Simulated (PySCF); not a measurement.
From wB97X-D/pcSseg-2 to PBE0/pcSseg-2: the mean 17O shielding of 8 molecules

Settings: PySCF, density fitting, no solvent, no relativity; the PBE0-D3(BJ)/def2-TZVP geometry of a molecule is the same in every run. Shieldings use GIAOs. wB97X-D: range-separated exact exchange; PBE0: 25 % exact exchange.

Mean 17O shielding (ppm):

```tsv
molecule	wB97X-D/pcSseg-2	PBE0/pcSseg-2
COC(=O)C1CC1	46.1	44.9
C=CC(=O)OCC	23.9	21.0
C=CCOC(C)=O	7.5	5.1
O=C(O)c1ccccc1F	23.4	22.0
N#CC(N)=O	-108.8	?
c1nnco1	3.5	0.4
O=C1CCOCC1	-23.4	-25.8
OCC(Cl)(Cl)Cl	289.3	285.7
```

Q: Predict the missing value of `N#CC(N)=O` from the other molecules.

A: The functional change moves the other 7 molecules by -2.4 ppm on average (standard deviation 0.9), which puts `N#CC(N)=O` at -108.8 − 2.4 = -111.2 ppm. A straight line through the pairs, y = 0.996x − 2.22, gives -110.6 ppm. The run gave -107.6 ppm: the mean change misses by 3.6, the line by 3.0 ppm.

Q: Which of the two rules would one have trusted beforehand?

A: Leaving out each listed molecule in turn and predicting it from the rest, the mean change misses by 0.77 ppm on average and the line by 1.60; so the mean change, and for `N#CC(N)=O` it wasn't the closer one.

Q: How even is the effect, and which conclusions about the order would change?

A: Among the 7 molecules with both values given it runs from -3.6 ppm for `OCC(Cl)(Cl)Cl` to -1.2 ppm for `COC(=O)C1CC1`; `N#CC(N)=O` moves by +1.2 ppm, outside this range. The change is not of one sign for all. Of the 21 pairs among the 7, 1 changes order, the widest-spaced at wB97X-D/pcSseg-2 being `C=CC(=O)OCC` and `O=C(O)c1ccccc1F`, 0.5 ppm apart there.

Neither level serves as a reference here, and other classes of molecule may behave otherwise.

Wall times with 7 to 15 atoms in the input: PBE0/pcSseg-2 NMR shielding (8 runs), 11 to 85 s each; wB97X-D/pcSseg-2 NMR shielding (8 runs), 12 to 86 s each. They ran on 1 to 2 threads of various AMD EPYC, Arm Neoverse and Intel Xeon processors. The times give a sense of scale, and aren't a controlled comparison. The hosts were shared with other jobs.
